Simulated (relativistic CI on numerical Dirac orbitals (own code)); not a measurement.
**Forbidden transitions in Ra LII**

Calculated at this level of theory: Dirac-Coulomb-Breit CI, KLI orbitals optimised for each configuration, QED by a radiative potential, unscaled Slater integrals (own radial code, finite nucleus).

CI space (outside the closed core [Ar] 3d10): 4s²4p⁶4d, 4s²4p⁶4f, 4s²4p⁵4d², 4s²4p⁵4d4f, 4s4p⁶4d², 4s4p⁶4d4f, 4s²4p⁶5s, 4s²4p⁶5p, 4p⁶4d³, 4p⁵4d⁴, 4p⁵4d³4f, 4s4p⁶4f², 4s4p⁵4f³, 4p⁶4f³. Double excitations out of closed p, d and f shells are left out; levels of such configurations are missing from the list, as are those of other unlisted configurations, and high levels can miss mixing partners.

| λ vac (Å) | Lower | Upper | Type | A (s⁻¹) | gf | Branching (%) |
| --- | --- | --- | --- | --- | --- | --- |
| 14.177 | 4s²4p⁶4d ²D3/2 [1] | 4s²4p⁶5s ²S1/2 [179] | E2 | 4.98e+09 | 3.00e-04 | 35.3 |
| 15.005 | 4s²4p⁶4d ²D5/2 [2] | 4s²4p⁶5s ²S1/2 [179] | E2 | 6.74e+09 | 4.55e-04 | 47.8 |
| 50.748 | 4s²4p⁶4f ²F°7/2 [24] | 4s²4p⁵4d² ²F°5/2 [79] | M1 | 3.26e+07 | 7.56e-05 | 5.5 |
| 50.812 | 4s²4p⁵4d4f ⁴I15/2 [85] | 4s²4p⁵4d4f ²I13/2 [163] | M1 | 6.83e+07 | 3.70e-04 | 41.2 |
| 51.397 | 4s²4p⁵4d² ⁴G°11/2 [23] | 4s²4p⁵4d² ²G°9/2 [77] | M1 | 7.11e+07 | 2.81e-04 | 54.2 |
| 51.501 | 4s²4p⁵4d² ²D°5/2 [25] | 4s²4p⁵4d² ²F°5/2 [79] | M1 | 2.19e+07 | 5.23e-05 | 3.7 |
| 52.363 | 4s²4p⁵4d² ²H°11/2 [13] | 4s²4p⁵4d² ²H°9/2 [42] | E2 | 2.74e+06 | 1.13e-05 | 2.2 |
| 52.363 | 4s²4p⁵4d² ²H°11/2 [13] | 4s²4p⁵4d² ²H°9/2 [42] | M1 | 6.89e+07 | 2.83e-04 | 55.0 |
| 52.572 | 4s²4p⁵4d² ²G°7/2 [14] | 4s²4p⁵4d² ²H°9/2 [42] | M1 | 4.47e+06 | 1.85e-05 | 3.6 |
| 52.809 | 4s²4p⁵4d² ⁴F°9/2 [26] | 4s²4p⁵4d² ²G°9/2 [77] | E2 | 3.79e+06 | 1.59e-05 | 2.9 |
| 52.809 | 4s²4p⁵4d² ⁴F°9/2 [26] | 4s²4p⁵4d² ²G°9/2 [77] | M1 | 3.41e+07 | 1.43e-04 | 26.0 |
| 53.926 | 4s²4p⁵4d² ²S°1/2 [15] | 4s²4p⁵4d² ⁴P°1/2 [41] | M1 | 2.32e+07 | 2.02e-05 | 10.1 |
| 53.939 | 4s²4p⁵4d² ²F°7/2 [28] | 4s²4p⁵4d² ²F°5/2 [79] | M1 | 4.41e+07 | 1.16e-04 | 7.4 |
| 53.981 | 4s²4p⁵4d² ²F°7/2 [16] | 4s²4p⁵4d² ²H°9/2 [42] | M1 | 6.46e+06 | 2.82e-05 | 5.2 |
| 54.191 | 4s²4p⁵4d4f ⁴H13/2 [101] | 4s²4p⁵4d4f ²I13/2 [163] | M1 | 3.32e+07 | 2.05e-04 | 20.1 |
| 54.802 | 4s²4p⁵4d² ²G°9/2 [19] | 4s²4p⁵4d² ²H°9/2 [42] | E2 | 3.01e+06 | 1.35e-05 | 2.4 |
| 54.802 | 4s²4p⁵4d² ²G°9/2 [19] | 4s²4p⁵4d² ²H°9/2 [42] | M1 | 3.12e+07 | 1.40e-04 | 24.9 |
| 55.276 | 4s²4p⁵4d² ⁴S°3/2 [18] | 4s²4p⁵4d² ⁴P°1/2 [41] | M1 | 4.75e+07 | 4.35e-05 | 20.7 |
| 59.686 | 4s²4p⁶4f ²F°7/2 [31] | 4s²4p⁵4d² ²G°9/2 [77] | M1 | 6.69e+06 | 3.57e-05 | 5.1 |
| 62.281 | 4s²4p⁵4d² ²P°1/2 [22] | 4s²4p⁵4d² ⁴P°1/2 [41] | M1 | 2.34e+07 | 2.72e-05 | 10.2 |

Terms are leading LS components. Brackets give the number of a level in order of energy, since labels repeat. The list gives strong lines, with weight on those to low levels, among the lowest 200 of 2140 levels, so that lines to higher ones, which can be the strongest, are missing. Levels whose partners in the same complex of configurations lie outside the list can be far off, and so can their lines. Rates are taken at the computed energies, electric ones in the length gauge.

At this charge energies of transitions that change n are usually good to better than 1 %, and those within a shell (Δn = 0) to a few per cent.

LS names give the leading component of a level, which can be under half, so a name can repeat, a term be missing and a line seem to break the LS rules.

Run time: the calculation behind this took 2.7 s of wall time on one thread of Arm Neoverse N1. The host was shared, so the time is rough.
